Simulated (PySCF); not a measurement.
A PySCF script (with the pyscf-properties extension) for the NMR shieldings of SMILES CCC#[N+][GaH2-][N](C)C, C5H13GaN2, on a GFN2-xTB geometry:

```python
import basis_set_exchange as bse
import numpy as np
from pyscf import gto, dft
from pyscf.prop import nmr

atoms = """
C     2.231481   -1.535781   -0.415696
C     2.645736   -0.815299    0.873077
C     1.481956   -0.368173    1.575464
N     0.513045   -0.025554    2.094956
Ga   -1.467370    0.528237    1.927238
N    -1.624273    0.760292    0.104782
C    -1.300042    2.001239   -0.561047
C    -1.989586   -0.291781   -0.815748
H     3.117122   -1.869095   -0.950279
H     1.663266   -0.866075   -1.056542
H     1.612178   -2.399478   -0.186186
H     3.218942   -1.484694    1.521477
H     3.263750    0.057127    0.641825
H    -2.077559   -0.783058    2.442425
H    -1.390146    1.831786    2.729754
H    -0.417744    1.899402   -1.211533
H    -2.134325    2.350503   -1.183551
H    -1.085532    2.759629    0.197290
H    -2.246886   -1.185549   -0.240686
H    -1.166928   -0.541868   -1.503295
H    -2.856006   -0.004865   -1.426661
"""
names = dict.fromkeys(["C", "N", "Ga", "H"], "pcSseg-1")
basis = {el: gto.basis.parse(bse.get_basis(n, elements=[el], fmt="nwchem")) for el, n in names.items()}
mol = gto.M(atom=atoms, basis=basis, charge=0, verbose=0)
mf = dft.RKS(mol, xc="PBE0")
mf.grids.level = 2
mf.grids.alignment = dft.numint.BLKSIZE   # the property module wants whole blocks of grid points
mf.conv_tol = 1e-9
mf.kernel()

calc = nmr.RKS(mf)   # GIAO
C = mf.mo_coeff
Co = C[:, mf.mo_occ > 0]
resp = mf.gen_response(singlet=True, hermi=2)
def vind(x):   # induced exchange potential for any number of trial vectors
    d = np.einsum("pi,xij,qj->xpq", C, 2 * x.reshape(-1, C.shape[1], Co.shape[1]), Co, optimize=True)
    return np.einsum("xpq,pi,qj->xij", resp(d - d.transpose(0, 2, 1)), C, Co, optimize=True).ravel()
mo1, _ = nmr.rhf.solve_mo1(calc, with_cphf=vind)
sigma = calc.kernel(mo1)
for i, s in enumerate(sigma):   # ppm
    w = np.linalg.eigvalsh((s + s.T) / 2)
    print("%2d %-2s iso %8.1f  s11 %8.1f  s22 %8.1f  s33 %8.1f" % (i, mol.atom_pure_symbol(i), w.mean(), *w))
```

Question: What does it print?

Answer: 
```
 0 C  iso    173.0  s11    162.3  s22    170.5  s33    186.2
 1 C  iso    174.5  s11    161.9  s22    175.1  s33    186.4
 2 C  iso     49.9  s11    -60.1  s22    -51.4  s33    261.1
 3 N  iso     12.6  s11   -145.1  s22   -132.7  s33    315.7
 4 Ga iso   1461.2  s11   1289.8  s22   1527.6  s33   1566.2
 5 N  iso    218.4  s11    175.1  s22    225.2  s33    254.9
 6 C  iso    139.8  s11    115.5  s22    120.8  s33    183.2
 7 C  iso    139.9  s11    115.6  s22    121.4  s33    182.8
 8 H  iso     30.3  s11     25.5  s22     27.3  s33     38.2
 9 H  iso     30.0  s11     25.7  s22     28.8  s33     35.6
10 H  iso     30.1  s11     26.9  s22     28.2  s33     35.3
11 H  iso     29.2  s11     24.1  s22     27.3  s33     36.3
12 H  iso     29.2  s11     24.6  s22     27.4  s33     35.6
13 H  iso     27.6  s11     21.6  s22     22.9  s33     38.4
14 H  iso     27.8  s11     21.5  s22     22.9  s33     39.0
15 H  iso     29.1  s11     24.0  s22     28.0  s33     35.3
16 H  iso     28.9  s11     24.2  s22     26.4  s33     36.2
17 H  iso     28.2  s11     23.5  s22     27.0  s33     34.1
18 H  iso     28.3  s11     23.9  s22     26.9  s33     33.9
19 H  iso     29.1  s11     23.9  s22     28.4  s33     35.0
20 H  iso     28.9  s11     24.1  s22     26.5  s33     36.0
```

These numbers come from an equivalent density-fitted implementation of the same equations, which agrees with the script to about 0.01 ppm for H and up to a few tenths of a ppm for heavy atoms, so last digits may differ.

Relativistic effects, spin–orbit coupling among them, are left out; they matter for Ga and for the light atoms bonded to it.

Size and cost of the density-fitted run: 225 basis functions, 62 s wall time on 1 thread of an Arm Neoverse V2, shared host; peak memory 1.1 GiB.
